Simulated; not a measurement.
PBE against CCSD(T) for ZnCl. Each level is taken at its own relaxed geometries (where no basis is named, def2-TZVP; correlated levels with the program's default frozen cores; DFT functionals carry a dispersion term only where D3 is named; B3LYP without a tag has the VWN-RPA local term).

The structure compared is the lowest at CCSD(T) among those that both levels reach and that pass the checks made (modes over 15 cm⁻¹, clear bonding, no singlet with degenerate open orbitals and, where defined, T1 under 0.022 for singlets or 0.03 for open shells and <S²> within 0.1 of the pure value). Its geometry at CCSD(T):

```xyz
2

Zn    -0.6125    -0.6324    -0.6265
Cl     0.6125     0.6324     0.6265
```
Charge 0, spin multiplicity 2.

| quantity | B3LYP/6-31G* | PBE | r2SCAN | B3LYP (VWN5) | PBE0 | MP2/6-31G* | CCSD(T) | PBE − CCSD(T) |
|---|---|---|---|---|---|---|---|---|
| mean Cl–Zn bond of the doublet (Å) | 2.155 | 2.174 | 2.148 | 2.186 | 2.159 | 2.131 | 2.161 | +0.013 |
| highest mode of the doublet (cm⁻¹) | 361 | 352 | 376 | 350 | 372 | 392 | 378 | -26 |

Open shells are unrestricted. CCSD(T) started from a stationary point reached with PBE0/def2-TZVP. Multiplicity 4 is left out (unconverged or unlike at the two levels, or too high above the lowest end found). The multiplicity alone is fixed; the levels may sit in different spatial states. 

CCSD(T) is a level with limits of its own, so these are differences from it and not errors. Atoms up to krypton are treated without relativity. Differences are taken before rounding.
Like structures have the same bonds, angles within 12° and torsions within 30°; open shells and d-metal species must also agree within 0.045 Å and 12 % in the top mode, and such a diatomic may not be both longer by over 0.015 Å and stiffer by over 3 % at one level, to screen out the grossest mismatches of electronic state.
MP2/6-31G*, CCSD(T): Frozen core orbitals: 10, fewer than the noble-gas cores hold.
Bonds are judged by distance (1.2 times the sum of covalent radii, 1.32 for bridging hydrogen, 1.5 where pieces are held stiffly; atoms across a flat four-ring of two O, N, S or halogen bridges, and doubly bridged s-block atoms, are not joined).
